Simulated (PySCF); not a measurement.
C2H9NSi3.
Atom-mapped SMILES: `[N:1]#[C:2][C:3]([SiH3:4])([SiH3:5])[SiH3:6]` (hydrogens: H7, H8, H9 on Si4; H10, H11, H12 on Si5; H13, H14, H15 on Si6)

Computed with core-valence-separated Tamm–Dancoff BHandHLYP/aug-pcX-1 (pcseg-1 on H, def2-SVPD on Si) in PySCF, non-relativistic, gas phase, PBE0-D3(BJ)/def2-SVP geometry. No empirical shift is added; at this level the pattern usually sits a few eV under experiment.

**Question.** What does the N 1s absorption edge look like?

**Answer.** 
| E (eV) | f | core hole on | main final orbital | polarisation |
| --- | --- | --- | --- | --- |
| 397.28 | 0.1221 | N1 | LUMO+1/LUMO+2 (2 roots, f summed) | across the triple bond |
| 400.51 | 0.0007 | N1 | LUMO (77 %) | – |
| 401.68 | 0.0019 | N1 | LUMO+6 (47 %) | along the triple bond |
| 401.94 | 0.0000 | N1 | LUMO+3/LUMO+4/LUMO+5 (3 roots, f summed) | – |

The first line with a tenth or more of the strongest one's intensity is at 397.28 eV (f = 0.122, sum of 2), with the hole on N1 (nitrile nitrogen), polarised across the triple bond: a 1s→π* resonance. It is also the strongest listed.

**Question.** Give energies, oscillator strengths and core holes at the C K edge.

**Answer.** 
```
E (eV)       f  core hole on                 main final orbital            polarisation
284.33  0.1239            C2  LUMO+1/LUMO+2 (2 roots, f summed)  across the triple bond
285.89  0.0027            C3                        LUMO (81 %)                       –
286.20  0.0201            C3  LUMO+1/LUMO+2 (2 roots, f summed)                       –
286.74  0.0005            C2                        LUMO (83 %)                       –
286.82  0.0354            C3  LUMO+4/LUMO+5 (2 roots, f summed)                       –
287.14  0.0182            C3                      LUMO+3 (45 %)                       –
287.43  0.0068            C3                      LUMO+6 (66 %)                       –
```

The first line with a tenth or more of the strongest one's intensity is at 284.33 eV (f = 0.124, sum of 2), with the hole on C2 (nitrile carbon), polarised across the triple bond: a 1s→π* resonance. It is also the strongest listed.

Roots within 0.03 eV whose holes lie on the same, on equivalent or on shared atoms are summed into one line, and the highest roots are left out, as the search may have cut off their partners. Final orbitals are the ground state's empty Kohn–Sham orbitals. A dash: too weak, shared between unlike atoms, or no plane or axis to refer to.

The list ends where the root search ended, not at a threshold.

Cost: about 50 s of CPU time on one thread; the machine was shared, so the figure is rough.
